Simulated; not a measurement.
Gas-phase electronic energies from the program, PBE0-D4/def2-TZVP geometries. CCSD(T)/CBS is the MP2 limit (def2-TZVPP, def2-QZVPP) plus CCSD(T) − MP2 in def2-TZVPP, frozen cores. This one scheme is used for every species. DFT in def2-TZVPP. Elements past krypton have def2 core potentials. For Sn outer-core shells are correlated without core-valence functions, which leaves a few kJ/mol of doubt a bond. One conformer a species, not always the lowest.

Consider the ligand exchange at the Sn–O bond: `OB[O][SnH3]` + `CCN` → `CC[NH][SnH3]` + `OBO`.

```csv
level,ΔE (kJ/mol)
PBE-D4,37.8
PBE0-D4,37.8
ωB97M-V,41.5
r2SCAN,43.6
```

Task: What does CCSD(T)/CBS give? (An estimate is asked.)

Result: the program gave: +39.9 kJ/mol. The listed levels differ from it by -2.1, -2.1, 1.6, 3.7 kJ/mol.

Largest T1 diagnostic among the species: 0.014.

In def2-TZVPP, CCSD(T) changes the Hartree–Fock value by −9.9 kJ/mol (the triples alone add −0.9 kJ/mol) and MP2 changes it by −13.1 kJ/mol.

CCSD(T)/CBS has its own doubt, a few kJ/mol and more with outer-core shells, so smaller differences from it don't rank the levels.

Wall-clock times of runs on species here (6 to 13 atoms): PBE-D4/def2-TZVPP single point (4 runs), 1.2 to 3.2 s each; PBE0-D4/def2-TZVP vibrational analysis (2 runs), 47 s to 3.5 min each. They ran on 2 to 4 threads of various AMD EPYC and Arm Neoverse processors (where recorded). Some hosts were shared, and the program was a development build.
